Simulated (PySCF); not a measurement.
HgI (SMILES [I][Hg]), doublet, at a GFN2-xTB geometry (such geometries of metal compounds can be far from the true shape) (the spin is typed, not shown lowest) (core potentials on Hg, I); PySCF with R2SCAN/def2-SVP.

A correct input:

Input for PySCF:
```python
from pyscf import gto, scf, dft

mol = gto.Mole()
mol.atom = '''
    Hg   -0.00000000   -0.00000000   -1.18466166
    I     0.00000000    0.00000000    1.78816854
'''
mol.basis = 'def2-svp'
mol.ecp = {'Hg': 'def2-svp', 'I': 'def2-svp'}
mol.spin = 1
mol.verbose = 4
mol.build()

mf = dft.UKS(mol)
mf.xc = 'r2scan'
mf.kernel()
```

It converges to -451.38693 Eh.

Edit:
```diff
 mol.atom = '''
-    Hg   -0.00000000   -0.00000000   -1.18466166
+Hg    0.00000000    0.00000000    0.89631948
```

What does the program do after this edit?

Atom 1 was placed far too close to atom 2. The run ends without an error, but with the wrong result: -426.39838 Eh against -451.38693 Eh for the correct input (24.99 Eh). Signs: nuclear repulsion 296.67 Eh in place of 89.00 Eh; <S^2> 0.75 in place of 0.76.

Edit:
```diff
-    I     0.00000000    0.00000000    1.78816854
+Ix     0.00000000    0.00000000    1.78816854
 '''
```

What happens when this is run?

The element symbol of atom 2 was typed as Ix. The program stops before any SCF cycle: `RuntimeError: Unsupported atom symbol IX`.

Edit:
```diff
 mf = dft.UKS(mol)
-mf.xc = 'r2scan'
+mf0 = mf
+mf = mf0.density_fit(auxbasis='def2-universal-jkfit')
+mf0.xc = 'r2scan'
 mf.kernel()
```

Predict the outcome of the edited job.

xc was set on the first object after density_fit() had made a second one. The run ends without an error, but with the wrong result: -450.57585 Eh against -451.38693 Eh for the correct input (509.0 kcal/mol). Signs: functional in use LDA,VWN in place of r2scan; <S^2> 0.75 in place of 0.76.

Edit:
```diff
 '''
-mol.basis = 'def2-svp'
-mol.ecp = {'Hg': 'def2-svp', 'I': 'def2-svp'}
+mol.basis = '6-311g**'
 mol.spin = 1
```

Predict the outcome of the edited job.

6-311G** has no functions for one of the elements. The program stops before any SCF cycle: `pyscf.lib.exceptions.BasisNotFoundError: Basis set not found for Hg in 6-311g**`.
